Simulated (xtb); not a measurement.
xtb input (GFN2-xTB):

```bash
xtb mol.xyz --gfn 2 --sp --chrg 0 --uhf 0
```
mol.xyz:
```
9

C      1.83579664     0.77479450    -0.35673475
C      0.88668907    -0.12717047    -0.22031329
F      1.10130852    -1.43924674    -0.39632804
C     -0.55156549     0.13968585     0.14284672
F     -0.77289503     1.45049338     0.32031507
F     -0.88893386    -0.49618062     1.27848286
F     -1.38180881    -0.29512501    -0.82123241
H      1.61526606     1.81913909    -0.20496877
H      2.84017519     0.47753254    -0.62096068
```

Output:

```
           -------------------------------------------------
          |                Calculation Setup                |
           -------------------------------------------------

           -------------------------------------------------
          |                 G F N 2 - x T B                 |
           -------------------------------------------------

        Reference                      10.1021/acs.jctc.8b01176
      * Hamiltonian:
        H0-scaling (s, p, d)           1.850000    2.230000    2.230000
        zeta-weighting                 0.500000
      * Dispersion:
        s8                             2.700000
        a1                             0.520000
        a2                             5.000000
        s9                             5.000000
      * Repulsion:
        kExp                           1.500000    1.000000
        rExp                           1.000000
      * Coulomb:
        alpha                          2.000000
        third order                    shell-resolved
        anisotropic                    true
        a3                             3.000000
        a5                             4.000000
        cn-shift                       1.200000
        cn-exp                         4.000000
        max-rad                        5.000000

          ...................................................
          :                      SETUP                      :
          :.................................................:
          :  # basis functions                  30          :
          :  # atomic orbitals                  30          :
          :  # shells                           16          :
          :  # electrons                        42          :
          :  max. iterations                   250          :
          :  Hamiltonian                  GFN2-xTB          :
          :  restarted?                      false          :
          :  GBSA solvation                  false          :
          :  PC potential                    false          :
          :  electronic temp.          300.0000000     K    :
          :  accuracy                    1.0000000          :
          :  -> integral cutoff          0.2500000E+02      :
          :  -> integral neglect         0.1000000E-07      :
          :  -> SCF convergence          0.1000000E-05 Eh   :
          :  -> wf. convergence          0.1000000E-03 e    :
          :  Broyden damping             0.4000000          :
          :  net charge                          0          :
          :  unpaired electrons                  0          :
          ...................................................

 iter      E             dE          RMSdq      gap      omega  full diag
   1    -26.4229798 -0.264230E+02  0.527E+00    5.44       0.0  T
   2    -26.4714740 -0.484941E-01  0.346E+00    5.24       1.0  T
   3    -26.4752585 -0.378458E-02  0.188E+00    5.24       1.0  T
   4    -26.4836781 -0.841951E-02  0.827E-01    5.24       1.0  T
   5    -26.4859610 -0.228292E-02  0.954E-02    5.23       1.0  T
   6    -26.4859676 -0.661263E-05  0.448E-02    5.23       1.0  T
   7    -26.4859699 -0.231038E-05  0.126E-02    5.23       2.6  T
   8    -26.4859699 -0.481295E-07  0.225E-03    5.23      14.8  T
   9    -26.4859700 -0.129589E-07  0.102E-03    5.23      32.5  T
  10    -26.4859700 -0.443985E-08  0.219E-04    5.23     152.4  T
  11    -26.4859700 -0.388631E-10  0.740E-05    5.23     450.3  T

   *** convergence criteria satisfied after 11 iterations ***

         #    Occupation            Energy/Eh            Energy/eV
      -------------------------------------------------------------
         1        2.0000           -0.8997621             -24.4838
       ...           ...                  ...                  ...
        15        2.0000           -0.5591932             -15.2164
        16        2.0000           -0.5539662             -15.0742
        17        2.0000           -0.5533102             -15.0563
        18        2.0000           -0.5504141             -14.9775
        19        2.0000           -0.5242148             -14.2646
        20        2.0000           -0.4987612             -13.5720
        21        2.0000           -0.4757792             -12.9466 (HOMO)
        22                         -0.2835974              -7.7171 (LUMO)
        23                         -0.0205247              -0.5585
        24                          0.0041834               0.1138
        25                          0.0683868               1.8609
        26                          0.0749463               2.0394
       ...                                ...                  ...
        30                          0.5617473              15.2859
      -------------------------------------------------------------
                  HL-Gap            0.1921818 Eh            5.2295 eV
             Fermi-level           -0.3796883 Eh          -10.3318 eV

 SCC (total)                   0 d,  0 h,  0 min,  0.008 sec
 SCC setup                      ...        0 min,  0.000 sec (  0.751%)
 Dispersion                     ...        0 min,  0.000 sec (  0.364%)
 classical contributions        ...        0 min,  0.000 sec (  0.117%)
 integral evaluation            ...        0 min,  0.005 sec ( 62.215%)
 iterations                     ...        0 min,  0.002 sec ( 21.000%)
 molecular gradient             ...        0 min,  0.001 sec ( 14.768%)
 printout                       ...        0 min,  0.000 sec (  0.696%)

         :::::::::::::::::::::::::::::::::::::::::::::::::::::
         ::                     SUMMARY                     ::
         :::::::::::::::::::::::::::::::::::::::::::::::::::::
         :: total energy             -26.338474752646 Eh    ::
         :: gradient norm              0.012664360303 Eh/a0 ::
         :: HOMO-LUMO gap              5.229532500178 eV    ::
         ::.................................................::
         :: SCC energy               -26.485967913983 Eh    ::
         :: -> isotropic ES            0.052200816701 Eh    ::
         :: -> anisotropic ES          0.001495256835 Eh    ::
         :: -> anisotropic XC         -0.019689556011 Eh    ::
         :: -> dispersion             -0.004491095799 Eh    ::
         :: repulsion energy           0.147493161337 Eh    ::
         :: add. restraining           0.000000000000 Eh    ::
         :: total charge              -0.000000000000 e     ::
         :::::::::::::::::::::::::::::::::::::::::::::::::::::

           -------------------------------------------------
          |                Property Printout                |
           -------------------------------------------------

    * Orbital Energies and Occupations

         #    Occupation            Energy/Eh            Energy/eV
      -------------------------------------------------------------
         1        2.0000           -0.8997621             -24.4838
       ...           ...                  ...                  ...
         9        2.0000           -0.6416634             -17.4605
        10        2.0000           -0.6157582             -16.7556
        11        2.0000           -0.5762928             -15.6817
        12        2.0000           -0.5690862             -15.4856
        13        2.0000           -0.5652208             -15.3804
        14        2.0000           -0.5639737             -15.3465
        15        2.0000           -0.5591932             -15.2164
        16        2.0000           -0.5539662             -15.0742
        17        2.0000           -0.5533102             -15.0563
        18        2.0000           -0.5504141             -14.9775
        19        2.0000           -0.5242148             -14.2646
Note: The following floating-point exceptions are signalling: IEEE_DENORMAL
normal termination of xtb
        20        2.0000           -0.4987612             -13.5720
        21        2.0000           -0.4757792             -12.9466 (HOMO)
        22                         -0.2835974              -7.7171 (LUMO)
        23                         -0.0205247              -0.5585
        24                          0.0041834               0.1138
        25                          0.0683868               1.8609
        26                          0.0749463               2.0394
        27                          0.0897720               2.4428
        28                          0.1457409               3.9658
        29                          0.3468923               9.4394
        30                          0.5617473              15.2859
      -------------------------------------------------------------
                  HL-Gap            0.1921818 Eh            5.2295 eV
             Fermi-level           -0.3796883 Eh          -10.3318 eV

     #   Z          covCN         q      C6AA      α(0)
     1   6 C        2.837    -0.097    30.418     9.038
     2   6 C        2.746     0.144    24.844     8.161
     3   9 F        0.788    -0.178    11.014     3.920
     4   6 C        3.333     0.487    17.323     6.599
     5   9 F        0.789    -0.195    11.184     3.950
     6   9 F        0.789    -0.187    11.104     3.936
     7   9 F        0.789    -0.187    11.104     3.936
     8   1 H        0.926     0.104     1.752     2.070
     9   1 H        0.926     0.110     1.699     2.038

 Mol. C6AA /au·bohr⁶  :        920.154159
 Mol. C8AA /au·bohr⁸  :      20122.882756
 Mol. α(0) /au        :         43.649879

Wiberg/Mayer (AO) data.
largest (>0.10) Wiberg bond orders for each atom

 ---------------------------------------------------------------------------
     #   Z sym  total        # sym  WBO       # sym  WBO       # sym  WBO
 ---------------------------------------------------------------------------
     1   6 C    3.976 --     2 C    1.899     8 H    0.966     9 H    0.963
                             3 F    0.106
     2   6 C    3.892 --     1 C    1.899     3 F    0.986     4 C    0.938
     3   9 F    1.140 --     2 C    0.986     1 C    0.106
     4   6 C    3.849 --     5 F    0.956     7 F    0.955     6 F    0.955
                             2 C    0.938
     5   9 F    1.081 --     4 C    0.956
     6   9 F    1.089 --     4 C    0.955
     7   9 F    1.089 --     4 C    0.955
     8   1 H    0.989 --     1 C    0.966
     9   1 H    0.988 --     1 C    0.963
 ---------------------------------------------------------------------------

Topologies differ in total number of bonds
Writing topology from bond orders to xtbtopo.mol

molecular dipole:
                 x           y           z       tot (Debye)
 q only:        1.022       0.638      -0.179
   full:        1.037       0.678      -0.179       3.182
molecular quadrupole (traceless):
                xx          xy          yy          xz          yz          zz
 q only:        2.600       3.239      -1.545      -0.561      -0.802      -1.055
  q+dip:        4.243       3.508      -2.535      -1.102      -0.886      -1.708
   full:        3.344       3.283      -2.510      -0.684      -0.924      -0.835

           -------------------------------------------------
          | TOTAL ENERGY              -26.338474752646 Eh   |
          | GRADIENT NORM               0.012664360303 Eh/α |
          | HOMO-LUMO GAP               5.229532500178 eV   |
           -------------------------------------------------

------------------------------------------------------------------------
------------------------------------------------------------------------
 total:
 SCF:
```
